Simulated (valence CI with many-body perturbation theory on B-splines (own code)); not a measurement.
Ts XLIV: E2, M1 decay

Calculated by relativistic CI+MBPT: six valence electrons over a frozen Dirac-Fock core [Xe] 4f14, a basis of 7 s, 7 p, 8 d, 6 f, 4 g, 1 h functions for each j, with the one-electron correlation potential Σ1 (screened to all orders), the two-electron term Σ2, the three-electron term Σ3, Breit, model QED; selected single and double excitations, second order for the rest, scaled by the run's own slope (own B-spline code, finite nucleus).

No measured spectrum was set against this ion. As an estimate, large intervals hold to a few tenths of a per cent, small ones and those within an open d or f shell to about a per cent. Among the levels kept, up to 540 cm⁻¹ of a level comes from second order outside the variational space, and about a tenth of that is noise between levels of different J, which matters for small intervals. The list stops below the first excitations out of the core. Only levels of the ground parity were solved; by the run's estimate the other parity begins above the list, which can be wrong where configurations are misplaced. The start configuration was taken from a lighter ion of the sequence.

Lines 1 to 50 of 93 in falling wavelength, among levels below 1165700 cm⁻¹, chosen from the decays that carry over 1 % of a level's rate. Wavelengths and rates use the calculated energies. Electric multipoles are in the length gauge with retardation, E1 and E2 with the static RPA response of the core. M1 uses the relativistic operator with retardation. Weak lines are less certain than strong ones. Lines between different terms over intervals too small for the method are left out, as are lines whose strength nearly cancels. The highest levels of a list are the least certain. Branching is blank where the lifetime is uncertain.

Levels are named by their leading jj configuration (3d3/2^4 stands for four electrons in 3d with j = 3/2), which in mixed levels can hold well under half, so a name can repeat and another be missing. Letters in brackets count levels of one name in rising energy.

```
λ vac (Å)                      Upper                      Lower  Type   A (s⁻¹)  Branch %
     4784      (5d3/2^4 5d5/2^2) J=2      (5d3/2^4 5d5/2^2) J=4    E2  5.75e-03     100.0
     1832      (5d3/2^3 5d5/2^3) J=0  (5d3/2^3 5d5/2^3) J=1 [a]    M1  1.96e+03          
     1829      (5d3/2^4 5d5/2^2) J=0      (5d3/2^4 5d5/2^2) J=2    E2  2.76e+00     100.0
     1147  (5d3/2^3 5d5/2^3) J=4 [b]  (5d3/2^3 5d5/2^3) J=4 [a]    M1  7.00e+02       2.6
     1102  (5d3/2^3 5d5/2^3) J=2 [b]  (5d3/2^3 5d5/2^3) J=3 [a]    M1  1.35e+03       1.2
    310.4  (5d3/2^2 5d5/2^4) J=2 [a]  (5d3/2^3 5d5/2^3) J=1 [b]    M1  5.80e+04       2.0
    304.8  (5d3/2^3 5d5/2^3) J=1 [a]      (5d3/2^4 5d5/2^2) J=0    M1  2.30e+05      13.4
    304.4  (5d3/2^2 5d5/2^4) J=0 [a]  (5d3/2^3 5d5/2^3) J=1 [b]    M1  1.22e+05       3.7
    297.9  (5d3/2^2 5d5/2^4) J=4 [a]  (5d3/2^3 5d5/2^3) J=4 [b]    M1  4.81e+04       2.1
    295.2  (5d3/2^2 5d5/2^4) J=3 [a]  (5d3/2^3 5d5/2^3) J=2 [b]    M1  7.54e+04       3.4
    295.1  (5d3/2^2 5d5/2^4) J=3 [a]  (5d3/2^3 5d5/2^3) J=3 [c]    M1  3.85e+04       1.8
    286.0      (5d3/2^2 5d5/2^4) J=5  (5d3/2^3 5d5/2^3) J=4 [b]    M1  2.11e+05      15.4
    279.8  (5d3/2^2 5d5/2^4) J=2 [a]  (5d3/2^3 5d5/2^3) J=3 [b]    M1  3.17e+04       1.1
    274.7      (5d3/2^2 5d5/2^4) J=1  (5d3/2^3 5d5/2^3) J=2 [b]    M1  2.87e+05      15.3
    274.4  (5d3/2^2 5d5/2^4) J=3 [b]  (5d3/2^3 5d5/2^3) J=2 [b]    M1  5.66e+04       3.7
    273.4  (5d3/2^2 5d5/2^4) J=3 [b]  (5d3/2^3 5d5/2^3) J=4 [b]    M1  3.35e+05      22.0
    270.7  (5d3/2^3 5d5/2^3) J=3 [a]      (5d3/2^4 5d5/2^2) J=2    M1  4.11e+05      28.0
    270.0      (5d3/2^2 5d5/2^4) J=1  (5d3/2^3 5d5/2^3) J=1 [b]    M1  2.84e+05      15.1
    266.1  (5d3/2^2 5d5/2^4) J=4 [a]  (5d3/2^3 5d5/2^3) J=3 [b]    M1  9.43e+04       4.1
    266.0  (5d3/2^2 5d5/2^4) J=4 [b]  (5d3/2^3 5d5/2^3) J=3 [c]    M1  5.36e+04       4.9
    265.2  (5d3/2^2 5d5/2^4) J=4 [b]  (5d3/2^3 5d5/2^3) J=4 [b]    M1  1.49e+04       1.4
    264.8  (5d3/2^2 5d5/2^4) J=2 [b]  (5d3/2^3 5d5/2^3) J=2 [b]    M1  3.64e+04       2.9
    263.0  (5d3/2^2 5d5/2^4) J=3 [a]  (5d3/2^3 5d5/2^3) J=3 [b]    M1  1.27e+05       5.8
    261.2  (5d3/2^3 5d5/2^3) J=1 [a]      (5d3/2^4 5d5/2^2) J=2    M1  1.49e+06      86.6
    260.5  (5d3/2^2 5d5/2^4) J=2 [b]  (5d3/2^3 5d5/2^3) J=1 [b]    M1  1.90e+04       1.5
    259.6  (5d3/2^2 5d5/2^4) J=3 [a]  (5d3/2^3 5d5/2^3) J=2 [a]    M1  3.04e+05      13.9
    258.5      (5d3/2^2 5d5/2^4) J=1      (5d3/2^3 5d5/2^3) J=0    M1  3.60e+05      19.2
    256.2  (5d3/2^3 5d5/2^3) J=3 [a]      (5d3/2^4 5d5/2^2) J=4    M1  1.05e+06      71.8
    254.7  (5d3/2^3 5d5/2^3) J=4 [a]      (5d3/2^4 5d5/2^2) J=4    M1  1.28e+06      99.9
    254.2  (5d3/2^2 5d5/2^4) J=2 [a]  (5d3/2^3 5d5/2^3) J=1 [a]    M1  6.98e+05      23.6
    251.1  (5d3/2^2 5d5/2^4) J=4 [a]      (5d3/2^3 5d5/2^3) J=5    M1  3.11e+05      13.7
    250.4  (5d3/2^3 5d5/2^3) J=1 [b]      (5d3/2^4 5d5/2^2) J=0    M1  5.92e+05      93.3
    250.2  (5d3/2^2 5d5/2^4) J=0 [a]  (5d3/2^3 5d5/2^3) J=1 [a]    M1  3.18e+06      96.2
    246.6  (5d3/2^3 5d5/2^3) J=2 [b]      (5d3/2^4 5d5/2^2) J=0    E2  1.92e+03       1.8
    246.4  (5d3/2^2 5d5/2^4) J=3 [b]  (5d3/2^3 5d5/2^3) J=3 [b]    M1  5.94e+05      38.9
    245.9  (5d3/2^2 5d5/2^4) J=2 [a]  (5d3/2^3 5d5/2^3) J=3 [a]    M1  2.15e+06      72.8
    244.3      (5d3/2^2 5d5/2^4) J=5      (5d3/2^3 5d5/2^3) J=6    M1  7.12e+05      51.8
    243.7  (5d3/2^2 5d5/2^4) J=2 [c]  (5d3/2^3 5d5/2^3) J=2 [b]    M1  6.92e+05      35.5
    243.6  (5d3/2^2 5d5/2^4) J=2 [c]  (5d3/2^3 5d5/2^3) J=3 [c]    M1  6.03e+05      30.9
    243.6      (5d3/2^2 5d5/2^4) J=1  (5d3/2^3 5d5/2^3) J=2 [a]    M1  2.64e+05      14.1
    243.4  (5d3/2^2 5d5/2^4) J=3 [b]  (5d3/2^3 5d5/2^3) J=2 [a]    M1  4.09e+05      26.8
    242.6      (5d3/2^2 5d5/2^4) J=5      (5d3/2^3 5d5/2^3) J=5    M1  3.65e+05      26.6
    241.7  (5d3/2^3 5d5/2^3) J=2 [a]      (5d3/2^4 5d5/2^2) J=2    M1  8.12e+05      99.4
    240.0  (5d3/2^2 5d5/2^4) J=2 [c]  (5d3/2^3 5d5/2^3) J=1 [b]    M1  3.44e+05      17.6
    239.7      (5d3/2^3 5d5/2^3) J=5      (5d3/2^4 5d5/2^2) J=4    M1  2.84e+05      98.4
    239.7      (5d3/2^3 5d5/2^3) J=5      (5d3/2^4 5d5/2^2) J=4    E2  4.67e+03       1.6
    239.7  (5d3/2^2 5d5/2^4) J=4 [b]  (5d3/2^3 5d5/2^3) J=3 [b]    M1  1.83e+05      16.7
    238.8  (5d3/2^3 5d5/2^3) J=3 [b]      (5d3/2^4 5d5/2^2) J=2    M1  1.23e+05      25.2
    238.6  (5d3/2^2 5d5/2^4) J=2 [b]  (5d3/2^3 5d5/2^3) J=3 [b]    M1  3.60e+05      29.0
    238.1      (5d3/2^3 5d5/2^3) J=6      (5d3/2^4 5d5/2^2) J=4    E2  6.13e+02     100.0
```

Timing: the run behind this needed 41 min of wall time on one thread of Intel Xeon at 2.3 GHz. The host was shared with other jobs.
